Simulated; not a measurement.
A set of 12 reactions (ligand exchange), with CCSD(T)/CBS values in kJ/mol:

| reaction | ΔE |
| --- | --- |
| `CO[SiH](O)[GaH2]` + HCl → `CO[SiH](O)Cl` + `[GaH3]` | -110.9 |
| `CO[Si@H](O)C[Si@@H](Cl)OC` + HBr → `CO[SiH](O)Br` + `CO[SiH](C)Cl` | -91.6 |
| `FB(Cl)CCl` + `C[SeH]` → `C[Se]B(F)Cl` + `CCl` | -68.9 |
| `[CH3][SnH2][SiH3]` + CH₃NH₂ → `C[NH][SnH2][SiH3]` + CH₄ | -10.7 |
| `CB1CN1[SiH3]` + `NN[SiH3]` → `NN([SiH3])[SiH3]` + `CB1CN1` | 18.0 |
| `N[Si]Br` + CH₃OH → `CO[Si]Br` + NH₃ | -38.7 |
| `[SiH3]O[SiH2]Br` + `[NH2][AlH2]` → `[AlH2][NH][SiH2]O[SiH3]` + HBr | 31.9 |
| `B[SiH2]CF` + HBr → `FC[SiH2]Br` + BH₃ | -116.1 |
| `[NH2][AlH][SiH3]` + `[OH][Al]([F])[SH]` → `[F][Al]([SH])[O][SiH3]` + `[NH2][AlH2]` | -101.8 |
| `O[SiH2][Si](F)(Cl)Cl` + `SS` → `O[SiH2]SS` + `F[SiH](Cl)Cl` | -82.6 |
| `[Cl][Al]([Cl])[GeH3]` + `NB(O)F` → `NB(F)[O][GeH3]` + `[Cl][AlH][Cl]` | -0.6 |
| `[SiH3][SbH][SiH3]` + `[SiH3]S` → `[SiH3][S][SbH][SiH3]` + SiH₄ | -13.9 |

Program: an electronic-structure code. Geometries: PBE0-D4/def2-TZVP. ΔE: electronic, gas phase. CCSD(T)/CBS adds triple-zeta CCSD(T) − MP2 to the extrapolated MP2 energy (def2 sets, frozen cores). This one scheme is used for every species. DFT in def2-TZVPP. B3LYP here is the variant with VWN-RPA as its local correlation; programs differ in this. Elements past krypton have def2 core potentials. For Br, Ga, Ge, Sb, Se, Sn outer-core shells are correlated without core-valence functions, which leaves a few kJ/mol of doubt a bond. Scalar relativity is left out up to krypton. One conformer a species, not always the lowest.

Give the mean, mean absolute and largest difference (level minus CCSD(T)/CBS, kJ/mol) for: r2SCAN-D4, PBE0-D4, ωB97X-V, ωB97M-V, PBE, r2SCAN, PBE0, B3LYP, MP2/def2-TZVPP, CCSD/def2-TZVPP, HF/def2-QZVPP, MP2/def2-QZVPP, SCS-MP2/def2-QZVPP, HF/CBS(def2). (Best estimate.)

The calculation gave: 
```csv
level,mean,mean absolute,largest
r2SCAN-D4,1.3,2.9,6.9
PBE0-D4,6.0,6.0,18.1
ωB97X-V,1.0,2.9,-7.3
ωB97M-V,-0.5,2.7,-7.3
PBE,8.6,9.0,28.9
r2SCAN,1.4,3.3,7.2
PBE0,6.5,7.1,18.8
B3LYP,1.7,3.2,8.0
MP2/def2-TZVPP,-3.9,4.1,-8.9
CCSD/def2-TZVPP,0.9,3.7,-6.7
HF/def2-QZVPP,-6.7,12.0,-33.1
MP2/def2-QZVPP,-4.7,4.9,-10.9
SCS-MP2/def2-QZVPP,-5.0,5.3,-14.6
HF/CBS(def2),-6.8,12.0,-33.5
```

The largest T1 diagnostic in the set is 0.013, for `[SiH3][SbH][SiH3]` (customary mark 0.02).

CCSD(T)/CBS is a level of theory with its own doubt, and the functionals carry their triple-zeta basis error, so these figures describe this set and don't rank the functionals.

Wall times of runs on species here (2 to 20 atoms): PBE0-D4/def2-TZVPP single point (45 runs), 0.2 to 9.5 s each on 2 to 4 threads, plus one NVIDIA H100 GPU for 2 of the runs; wB97X-V/def2-TZVPP single point (45 runs), 0.6 to 12 s each on 2 to 4 threads, plus one NVIDIA H100 GPU for 2 of the runs; CCSD(T)/def2-QZVPP single point (12 runs), 0.95 to 87 s each on 2 to 4 threads; PBE0-D4/def2-TZVP vibrational analysis (39 runs), 1.5 s to 5.6 min each on 2 to 4 threads, plus one NVIDIA H100 GPU for 2 of the runs. They ran on various AMD EPYC, Arm Neoverse and Intel Xeon processors (where recorded). Some hosts and some GPUs were shared, and the program was a development build.
